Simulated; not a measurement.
Results of a calculation; reference values are marked as such.
Question: These are the eigenvalues of the occupied orbitals of an atom or ion with whole-number occupations (Ry). Level of theory: scalar-relativistic Kohn-Sham, PW91, spin-unpolarised, spherical densities, point nucleus (a radial shooting solver on a logarithmic mesh with Libxc functionals).

1s: -9237.047
2s: -1748.841
2p: -1434.441
3s: -446.3755
3p: -359.8532
3d: -288.8855
4s: -116.1466
4p: -87.94643
4d: -60.97761
4f: -32.85741
5s: -26.42581
5p: -17.57234
5d: -8.63403
6s: -4.20659
6p: -2.15034
7s: -0.66615
5f: -0.65104

Which element is it, and in what charge state? The configuration may be excited.

Answer: Z = 95, americium, charge +1: Am+ in [Rn] 5f7 7s1. The list shows which subshells hold electrons but not how many an open one holds; the 1s level, -4618.5 hartree, gives Z - s = 96.1 by -(Z - s)^2/2, which with screening and relativity narrows Z to a few neighbours, and the depths of the outer levels then fix element, charge and occupations together.

Run time: the run behind this needed 0.29 s of wall time on one thread (processor not recorded).
